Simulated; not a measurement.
Program: an electronic-structure code.

Input:

```yaml
crystal:
  periodic: [false, false, false]
  atoms:
    - { symbol: B, position_ang: [-0.777777, 0.392113, 1.441966] }
    - { symbol: B, position_ang: [0.049328, 0.231096, 0.025704] }
    - { symbol: O, position_ang: [0.935178, 0.828264, -0.814769] }
    - { symbol: C, position_ang: [0.528404, -0.471664, -1.244497] }
    - { symbol: F, position_ang: [1.520461, -1.391196, -1.182399] }
    - { symbol: H, position_ang: [-1.868852, 0.886622, 1.471014] }
    - { symbol: H, position_ang: [-0.344579, -0.046147, 2.468915] }
    - { symbol: H, position_ang: [0.049938, -0.486189, -2.221834] }
basis:
  gaussian: { orbitals: "6-31G*" }
hamiltonian:
  xc: pbe0
  dispersion: d4
neb:
  order_check: false
  images: 5
  f_tol: 0.05
  max_iterations: 8
  initial_path: idpp
  optimiser: fire
  climbing: immediate
  final_atoms:
    - { symbol: B, position_ang: [-0.77798206, 0.39184213, 1.44244164] }
    - { symbol: B, position_ang: [0.0483792, 0.22791815, 0.0259669] }
    - { symbol: O, position_ang: [0.9342762, 0.82741786, -0.81323973] }
    - { symbol: C, position_ang: [0.52888552, -0.47182778, -1.24516548] }
    - { symbol: F, position_ang: [1.52110087, -1.39139337, -1.18333082] }
    - { symbol: H, position_ang: [-0.34613112, -0.04482945, 2.4707573] }
    - { symbol: H, position_ang: [-1.86781567, 0.88883551, 1.4700568] }
    - { symbol: H, position_ang: [0.05138806, -0.48506405, -2.22338662] }
  relax_end_points: true
```

Command:

```bash
$ dft run input.yaml --threads 1 --pin off --max-ram 2048MiB --backend cpu --events-out ev --progress --plain --runs-dir out
```

Question: Does this input run?

Answer: The input was rejected before any iteration.

```
Error: invalid value for `basis.gaussian`: such a run doesn't read neb.relax_end_points; remove what it names
```

Time and hardware: the PBE0-D4/6-31G* path search behind this (8 atoms in its input) lasted 0.02 s of wall time on one thread of Intel Xeon 6975P-C (Granite Rapids). The host was shared, so the time is rough. The program was a development build.
